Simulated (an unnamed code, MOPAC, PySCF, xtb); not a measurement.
Isomers of CH7GeN: 1 is [NH2][GeH2][CH3], 2 is C[NH][GeH3]; one conformer of each (the lowest of an xTB search), B3LYP-D3(BJ)/def2-TZVP minima.
Isomer 1 (charge 0, multiplicity 1):
```csv
atom,x (Å),y (Å),z (Å)
C,-1.4568,0.2002,0.1939
Ge,0.2591,-0.4295,-0.5080
N,1.5790,0.1847,0.6471
H,-2.2794,-0.1607,-0.4234
H,-1.4820,1.2903,0.1999
H,-1.5906,-0.1591,1.2134
H,0.3678,-1.9665,-0.4875
H,0.4362,0.0591,-1.9710
H,1.6729,1.1925,0.6633
H,2.4939,-0.2109,0.4722
```
Isomer 2 (charge 0, multiplicity 1):
```xyz
10

C     -1.409     0.090     0.003
N     -0.207    -0.732    -0.078
Ge     1.438     0.109     0.021
H     -1.554     0.774    -0.846
H     -1.373     0.697     0.911
H     -2.295    -0.546     0.077
H     -0.260    -1.393    -0.841
H      1.526     0.756     1.414
H      1.623     1.219    -1.047
H      2.511    -0.975    -0.168
```

```json
[
 {"level": "PM3", "electronic energy of isomer 2 less that of isomer 1 (kcal/mol)": "14.94", "minus MP2/CBS(cc-pVTZ, cc-pVQZ) + ΔCCSD(T)/cc-pVTZ": "-3.38", "cost": "-"},
 {"level": "PM7", "electronic energy of isomer 2 less that of isomer 1 (kcal/mol)": "9.93", "minus MP2/CBS(cc-pVTZ, cc-pVQZ) + ΔCCSD(T)/cc-pVTZ": "-8.40", "cost": "-"},
 {"level": "GFN2-xTB", "electronic energy of isomer 2 less that of isomer 1 (kcal/mol)": "1.50", "minus MP2/CBS(cc-pVTZ, cc-pVQZ) + ΔCCSD(T)/cc-pVTZ": "-16.83", "cost": "-"},
 {"level": "HF/STO-3G", "electronic energy of isomer 2 less that of isomer 1 (kcal/mol)": "11.03", "minus MP2/CBS(cc-pVTZ, cc-pVQZ) + ΔCCSD(T)/cc-pVTZ": "-7.30", "cost": "-"},
 {"level": "HF/3-21G", "electronic energy of isomer 2 less that of isomer 1 (kcal/mol)": "22.42", "minus MP2/CBS(cc-pVTZ, cc-pVQZ) + ΔCCSD(T)/cc-pVTZ": "4.09", "cost": "-"},
 {"level": "HF/6-31G*", "electronic energy of isomer 2 less that of isomer 1 (kcal/mol)": "13.27", "minus MP2/CBS(cc-pVTZ, cc-pVQZ) + ΔCCSD(T)/cc-pVTZ": "-5.06", "cost": "-"},
 {"level": "HF/cc-pVDZ", "electronic energy of isomer 2 less that of isomer 1 (kcal/mol)": "13.83", "minus MP2/CBS(cc-pVTZ, cc-pVQZ) + ΔCCSD(T)/cc-pVTZ": "-4.50", "cost": "-"},
 {"level": "SVWN5/def2-TZVPP", "electronic energy of isomer 2 less that of isomer 1 (kcal/mol)": "16.01", "minus MP2/CBS(cc-pVTZ, cc-pVQZ) + ΔCCSD(T)/cc-pVTZ": "-2.31", "cost": "×0.8"},
 {"level": "PBE-D3(BJ)/def2-TZVPP", "electronic energy of isomer 2 less that of isomer 1 (kcal/mol)": "17.11", "minus MP2/CBS(cc-pVTZ, cc-pVQZ) + ΔCCSD(T)/cc-pVTZ": "-1.22", "cost": "×1"},
 {"level": "BLYP/def2-TZVPP", "electronic energy of isomer 2 less that of isomer 1 (kcal/mol)": "16.80", "minus MP2/CBS(cc-pVTZ, cc-pVQZ) + ΔCCSD(T)/cc-pVTZ": "-1.53", "cost": "×1"},
 {"level": "BLYP-D3(BJ)/def2-TZVPP", "electronic energy of isomer 2 less that of isomer 1 (kcal/mol)": "16.71", "minus MP2/CBS(cc-pVTZ, cc-pVQZ) + ΔCCSD(T)/cc-pVTZ": "-1.61", "cost": "×1"},
 {"level": "BLYP-D4/def2-TZVPP", "electronic energy of isomer 2 less that of isomer 1 (kcal/mol)": "16.53", "minus MP2/CBS(cc-pVTZ, cc-pVQZ) + ΔCCSD(T)/cc-pVTZ": "-1.80", "cost": "×1"},
 {"level": "BP86/6-31G*", "electronic energy of isomer 2 less that of isomer 1 (kcal/mol)": "12.96", "minus MP2/CBS(cc-pVTZ, cc-pVQZ) + ΔCCSD(T)/cc-pVTZ": "-5.36", "cost": "-"},
 {"level": "revPBE/def2-TZVPP", "electronic energy of isomer 2 less that of isomer 1 (kcal/mol)": "17.40", "minus MP2/CBS(cc-pVTZ, cc-pVQZ) + ΔCCSD(T)/cc-pVTZ": "-0.92", "cost": "×0.9"},
 {"level": "revPBE-D3(BJ)/def2-TZVPP", "electronic energy of isomer 2 less that of isomer 1 (kcal/mol)": "17.09", "minus MP2/CBS(cc-pVTZ, cc-pVQZ) + ΔCCSD(T)/cc-pVTZ": "-1.23", "cost": "×0.9"},
 {"level": "revPBE-D4/def2-TZVPP", "electronic energy of isomer 2 less that of isomer 1 (kcal/mol)": "16.53", "minus MP2/CBS(cc-pVTZ, cc-pVQZ) + ΔCCSD(T)/cc-pVTZ": "-1.80", "cost": "×0.9"},
 {"level": "r2SCAN/def2-TZVPP", "electronic energy of isomer 2 less that of isomer 1 (kcal/mol)": "18.05", "minus MP2/CBS(cc-pVTZ, cc-pVQZ) + ΔCCSD(T)/cc-pVTZ": "-0.27", "cost": "×2"},
 {"level": "B97M-V/def2-TZVPP", "electronic energy of isomer 2 less that of isomer 1 (kcal/mol)": "17.25", "minus MP2/CBS(cc-pVTZ, cc-pVQZ) + ΔCCSD(T)/cc-pVTZ": "-1.08", "cost": "×3"},
 {"level": "B3LYP/6-31G*", "electronic energy of isomer 2 less that of isomer 1 (kcal/mol)": "12.93", "minus MP2/CBS(cc-pVTZ, cc-pVQZ) + ΔCCSD(T)/cc-pVTZ": "-5.39", "cost": "-"},
 {"level": "B3LYP/LANL2DZ", "electronic energy of isomer 2 less that of isomer 1 (kcal/mol)": "19.37", "minus MP2/CBS(cc-pVTZ, cc-pVQZ) + ΔCCSD(T)/cc-pVTZ": "1.05", "cost": "-"},
 {"level": "B3LYP/def2-TZVPP", "electronic energy of isomer 2 less that of isomer 1 (kcal/mol)": "17.01", "minus MP2/CBS(cc-pVTZ, cc-pVQZ) + ΔCCSD(T)/cc-pVTZ": "-1.31", "cost": "×1"},
 {"level": "B3LYP-D3(BJ)/def2-TZVPP", "electronic energy of isomer 2 less that of isomer 1 (kcal/mol)": "16.97", "minus MP2/CBS(cc-pVTZ, cc-pVQZ) + ΔCCSD(T)/cc-pVTZ": "-1.35", "cost": "×1"},
 {"level": "PBE0/def2-TZVPP", "electronic energy of isomer 2 less that of isomer 1 (kcal/mol)": "17.49", "minus MP2/CBS(cc-pVTZ, cc-pVQZ) + ΔCCSD(T)/cc-pVTZ": "-0.84", "cost": "×1"},
 {"level": "BHLYP/def2-TZVPP", "electronic energy of isomer 2 less that of isomer 1 (kcal/mol)": "17.06", "minus MP2/CBS(cc-pVTZ, cc-pVQZ) + ΔCCSD(T)/cc-pVTZ": "-1.27", "cost": "×2"},
 {"level": "BHLYP-D4/def2-TZVPP", "electronic energy of isomer 2 less that of isomer 1 (kcal/mol)": "17.07", "minus MP2/CBS(cc-pVTZ, cc-pVQZ) + ΔCCSD(T)/cc-pVTZ": "-1.26", "cost": "×2"},
 {"level": "M06-2X/6-31G*", "electronic energy of isomer 2 less that of isomer 1 (kcal/mol)": "14.52", "minus MP2/CBS(cc-pVTZ, cc-pVQZ) + ΔCCSD(T)/cc-pVTZ": "-3.80", "cost": "-"},
 {"level": "CAM-B3LYP/def2-TZVPP", "electronic energy of isomer 2 less that of isomer 1 (kcal/mol)": "16.75", "minus MP2/CBS(cc-pVTZ, cc-pVQZ) + ΔCCSD(T)/cc-pVTZ": "-1.57", "cost": "×2"},
 {"level": "CAM-B3LYP-D4/def2-TZVPP", "electronic energy of isomer 2 less that of isomer 1 (kcal/mol)": "16.71", "minus MP2/CBS(cc-pVTZ, cc-pVQZ) + ΔCCSD(T)/cc-pVTZ": "-1.62", "cost": "×2"},
 {"level": "wB97X-V/def2-TZVPP", "electronic energy of isomer 2 less that of isomer 1 (kcal/mol)": "16.97", "minus MP2/CBS(cc-pVTZ, cc-pVQZ) + ΔCCSD(T)/cc-pVTZ": "-1.35", "cost": "×3"},
 {"level": "wB97M-V/def2-TZVPP", "electronic energy of isomer 2 less that of isomer 1 (kcal/mol)": "17.82", "minus MP2/CBS(cc-pVTZ, cc-pVQZ) + ΔCCSD(T)/cc-pVTZ": "-0.50", "cost": "×4"},
 {"level": "B2PLYP/def2-TZVPP", "electronic energy of isomer 2 less that of isomer 1 (kcal/mol)": "17.69", "minus MP2/CBS(cc-pVTZ, cc-pVQZ) + ΔCCSD(T)/cc-pVTZ": "-0.64", "cost": "×2"},
 {"level": "B2PLYP-D3(BJ)/def2-TZVPP", "electronic energy of isomer 2 less that of isomer 1 (kcal/mol)": "17.71", "minus MP2/CBS(cc-pVTZ, cc-pVQZ) + ΔCCSD(T)/cc-pVTZ": "-0.61", "cost": "×2"},
 {"level": "B2PLYP-D4/def2-TZVPP", "electronic energy of isomer 2 less that of isomer 1 (kcal/mol)": "17.63", "minus MP2/CBS(cc-pVTZ, cc-pVQZ) + ΔCCSD(T)/cc-pVTZ": "-0.69", "cost": "×2"},
 {"level": "MP2/cc-pVDZ", "electronic energy of isomer 2 less that of isomer 1 (kcal/mol)": "15.10", "minus MP2/CBS(cc-pVTZ, cc-pVQZ) + ΔCCSD(T)/cc-pVTZ": "-3.23", "cost": "-"},
 {"level": "MP2/cc-pVTZ", "electronic energy of isomer 2 less that of isomer 1 (kcal/mol)": "18.70", "minus MP2/CBS(cc-pVTZ, cc-pVQZ) + ΔCCSD(T)/cc-pVTZ": "0.38", "cost": "-"},
 {"level": "MP2/cc-pVQZ", "electronic energy of isomer 2 less that of isomer 1 (kcal/mol)": "19.02", "minus MP2/CBS(cc-pVTZ, cc-pVQZ) + ΔCCSD(T)/cc-pVTZ": "0.69", "cost": "×3"},
 {"level": "SCS-MP2/cc-pVDZ", "electronic energy of isomer 2 less that of isomer 1 (kcal/mol)": "14.03", "minus MP2/CBS(cc-pVTZ, cc-pVQZ) + ΔCCSD(T)/cc-pVTZ": "-4.30", "cost": "-"},
 {"level": "SCS-MP2/cc-pVQZ", "electronic energy of isomer 2 less that of isomer 1 (kcal/mol)": "17.96", "minus MP2/CBS(cc-pVTZ, cc-pVQZ) + ΔCCSD(T)/cc-pVTZ": "-0.37", "cost": "-"},
 {"level": "CCSD/cc-pVTZ", "electronic energy of isomer 2 less that of isomer 1 (kcal/mol)": "17.72", "minus MP2/CBS(cc-pVTZ, cc-pVQZ) + ΔCCSD(T)/cc-pVTZ": "-0.61", "cost": "-"},
 {"level": "MP2/CBS(cc-pVTZ, cc-pVQZ) + ΔCCSD(T)/cc-pVTZ", "electronic energy of isomer 2 less that of isomer 1 (kcal/mol)": "18.33", "minus MP2/CBS(cc-pVTZ, cc-pVQZ) + ΔCCSD(T)/cc-pVTZ": "0.00", "cost": "×50"}
]
```

 The comparison column counts from a level with limits of its own.

The rows run from 1.50 (GFN2-xTB) to 22.42 kcal/mol (HF/3-21G). From cc-pVDZ to cc-pVQZ MP2 changes by 3.92. The dispersion term adds -0.08 in BLYP-D3(BJ), -0.27 in BLYP-D4, -0.31 in revPBE-D3(BJ). The 12 functionals in def2-TZVPP without D3 or D4 span 2.04, from SVWN5 to r2SCAN.

No zero-point or thermal terms.

Cores are frozen in the correlated methods. Filled d and f shells under p-block atoms count as core. CBS: X⁻³ extrapolation of the correlation energy, Hartree–Fock from the larger set. Rows in 3-21G, 6-31G*, LANL2DZ, STO-3G carry no dispersion term and start afresh at each structure (6-31G* with six Cartesian d functions); the Pople sets are all-electron and without relativity. LANL2DZ brings its own core potentials from Na on. The state reached by PM3, PM7 isn't checked; PM7 holds dispersion and hydrogen-bond terms.

The values were computed with the unnamed code (Gaussian basis) for Hartree–Fock, density functionals and correlated methods; MOPAC for PM3, PM7 (differences of heats of formation); PySCF for 3-21G rows, 6-31G* rows, LANL2DZ rows, STO-3G rows, the dispersion terms; xtb for the GFN methods. Values without a source in brackets are computed.

Costs are rough ratios of core time to PBE/def2-TZVPP (about 4 s over the structures, on one shared machine); a dash marks a level with no comparable run of its own.

The unnamed code is a program for electronic structure.
